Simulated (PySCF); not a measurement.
# Spinor energies of Np⁶⁸⁺ (neptunium, charge +68)

Start: [Ar] 3d7; 3d3/2 filled at m_j = -3/2, -1/2, +1/2, +3/2; 3d5/2 filled at m_j = +1/2, +3/2, +5/2. Calculated with PySCF 2.14 in an uncontracted even-tempered set (15 s from 24 bohr⁻², ratio 2.8; 13 p from 31 bohr⁻², ratio 2.8; 8 d from 31 bohr⁻², ratio 2.8; 3 f from 110 bohr⁻², ratio 3): generalised Hartree-Fock with the X2C-1e Hamiltonian and a Gaussian nucleus; one run each with spin-orbit coupling (SO) switched off, then screened by Boettger's factors.

```tsv
spinor shell	electrons	ε, spin-free (eV)	ε, screened SO (eV)	weight of nominal j (screened SO)	rms radius, screened SO (bohr)
1s1/2	2	-124339.5	-124251.6	1.000	0.0150
2s1/2	2	-27379.8	-27349.4	1.000	0.0606
2p1/2	2	-23555.7	-26569.6	1.000	0.0507
2p3/2	4	-23555.7	-22482.8	1.000	0.0602
3s1/2	2	-10182.2	-10173.0	1.000	0.151
3p1/2	2	-9083.7	-9850.4	1.000	0.143
3p3/2	4	-9083.7	-8801.9	1.000	0.161
3d3/2	4	-8232.6	-8351.1	0.999	0.137
3d5/2	3	-8232.6	-8143.6	0.999	0.141
```

```json
{"quantity": "E (hartree)", "spin-free": "-24074.11130", "screened SO": "-24169.88622"}
{"quantity": "M_J", "spin-free": "9/2", "screened SO": "9/2"}
{"quantity": "⟨J²⟩", "spin-free": "24.750", "screened SO": "24.750"}
{"quantity": "⟨L²⟩", "spin-free": "12.000", "screened SO": "16.676"}
{"quantity": "⟨S²⟩", "spin-free": "3.750", "screened SO": "2.502"}
```

Each row is a mean over spinors that exchange with the open shell spreads.

Breit and QED terms are absent; they matter most for the inner s and p1/2 levels.

Densities and radii are taken from the X2C orbitals without a picture-change correction, which distorts them close to the nucleus.

Without spin-orbit coupling the j labels of p, d and f shells carry no meaning; the spin-free column gives the mean over the occupied spinors of each nl shell.

Of two timed runs behind this, the shorter needed 5.5 s of wall time and the longer 13 s, on one thread of Arm Neoverse V1. The hosts were shared with other jobs, which can slow a run. Work shared with other runs, such as the integrals, isn't counted.
